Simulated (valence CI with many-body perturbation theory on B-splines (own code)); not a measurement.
Results of a calculation; reference values are marked as such.
Ts LXXVIII: what the settings do

Level of theory: valence CI with perturbative core correlation (CI+MBPT): four valence electrons over a frozen Dirac-Fock core [Kr], radial functions for each j: 6 s, 6 p, 5 d, 5 f, 1 g, with the one-electron correlation potential Σ1 (screened to all orders), the two-electron term Σ2, the three-electron term Σ3, Breit, model QED; selected single and double excitations, second order for the rest, scaled by the run's own slope (own B-spline code, finite nucleus).

The last digits are not significant, and no measured levels were compared; by estimate large intervals hold to a few tenths of a per cent, small ones and those within an open d or f shell to about a per cent. The list stops below the first excitations out of the core. Only levels of the ground parity were solved; by the run's estimate the other parity begins above the list, which can be wrong where configurations are misplaced. The start configuration was taken from a lighter ion of the sequence.

The reference run has the lowest level (4d3/2^4) J=0 and an ionisation energy of 6341.30 eV. Its largest variational space holds 7045 state functions.

Levels are named by their leading jj configuration (3d3/2^4 stands for four electrons in 3d with j = 3/2), which in mixed levels can hold well under half, so a name can repeat and another be missing.

Changed runs:
A. QED terms on → off; Breit term on → off
B. correlating orbitals by l 3 3 3 3 1 → 4 4 0 0 0
C. logarithmic knot step 0.27 → 0.33; core polarisation of operators on → off
D. scale of Σ2 1 → -1 (bad on purpose)

Excitation energies of the reference run in cm⁻¹, and shifts in cm⁻¹:

```json
{"Level": "(4d3/2^3 4d5/2) J=1", "Reference": "1533850", "A": "+19194", "B": "-793", "C": "-1.8", "D": "-6192"}
{"Level": "(4d3/2^3 4d5/2) J=4", "Reference": "1607800", "A": "+26087", "B": "-259", "C": "-1.6", "D": "+610"}
{"Level": "(4d3/2^3 4d5/2) J=2", "Reference": "1634220", "A": "+22039", "B": "+288", "C": "-2.0", "D": "-1214"}
{"Level": "(4d3/2^3 4d5/2) J=3", "Reference": "1650290", "A": "+22643", "B": "+282", "C": "-2.0", "D": "+1085"}
{"Level": "Ionisation energy (eV)", "Reference": "6341.30", "A": "+7.64", "B": "-0.32", "C": "-0.0033", "D": "-6.66"}
```

Timing: 5 timed runs behind this took 23 to 30 s of wall time each (median 30 s), on one thread of Arm Neoverse V2. The hosts were shared with other jobs, which can slow a run.
